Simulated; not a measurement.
Reaction (hydrogenolysis of the Si–S bond): `B[SiH](C)S` + H₂ → `B[SiH2]C` + H₂S

Computed with an electronic-structure code on PBE0-D4/def2-TZVP structures; ΔE is electronic, products minus reactants. CCSD(T)/CBS is the MP2 limit (def2-TZVPP, def2-QZVPP) plus CCSD(T) − MP2 in def2-TZVPP, frozen cores. This one scheme is used for every species. Each species was taken in one conformer, which may not be the lowest.

| level | ΔE (kcal/mol) |
| --- | --- |
| CCSD/def2-SVP | 4.8 |
| CCSD/CBS(def2) | 9.1 |

(1) What does CCSD(T)/CBS give? (An estimate is asked.)

Largest T1 diagnostic among the species: 0.011.

## Answers

(1) The calculation gave: +10.4 kcal/mol. The listed levels differ from it by -5.6, -1.3 kcal/mol.

The D4 term adds +2.7 kcal/mol with B3LYP and +1.5 kcal/mol with PBE0; it sums over pairs of atoms, weighted by their polarisabilities, and B3LYP, whose exchange is more repulsive, gets the larger term. Leaving LDA and LC-ωPBE aside and taking each functional with its dispersion term where it has one, the values, not all of them listed here, spread over 3.8 kcal/mol, from CAM-B3LYP-D4 to revPBE-D4. In def2-TZVPP, CCSD(T) changes the Hartree–Fock value by +4.4 kcal/mol (the triples alone add +1.2 kcal/mol) and MP2 changes it by +6.9 kcal/mol.

B3LYP here is the variant with VWN-RPA as its local correlation; programs differ in this.

CCSD(T)/CBS has its own doubt, a few kJ/mol and more with outer-core shells, so smaller differences from it don't rank the levels.

Wall times of runs on species here (2 to 11 atoms): CCSD(T)/def2-SVP single point (4 runs), 0.1 to 7.5 s each; CAM-B3LYP-D4/def2-TZVPP single point (4 runs), 0.1 to 9.5 s each; LC-wPBE/def2-TZVPP single point (2 runs), 2.1 to 7 s each; PBE0-D4/def2-TZVP vibrational analysis (4 runs), 0.15 s to 5.8 min each. They ran on 2 threads of Arm Neoverse N1 or Arm Neoverse V2 (where recorded). Some hosts were shared with other jobs. The program was a development build.
